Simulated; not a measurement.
Coulomb parameter of the 4d shell of the palladium ion Pd+ in the model configuration [Kr] 4d7.5 5s1.5, as a second difference U = [E(n + 0.5) + E(n - 0.5) - 2 E(n)] / (0.5)^2 with all orbitals relaxed. "Bare": the charge of the atom changes with n. "Screened": the 5s shell takes up the change at fixed total charge, which measures U(4d,4d) + U(5s,5s) - 2 U(4d,5s). All-electron calculation, scalar-relativistic Kohn-Sham, PBEsol, spin-unpolarised, spherical densities, point nucleus. Program: a radial shooting solver on a logarithmic mesh with Libxc functionals. Estimate both.

Answer. U(bare) = 12.593 eV, U(screened by 5s) = 2.127 eV, against the Slater integral F0(4d,4d) = 17.998 eV with frozen orbitals.

Timing: 5 timed runs behind this took 0.11 s of wall time each, on one thread (processor not recorded).
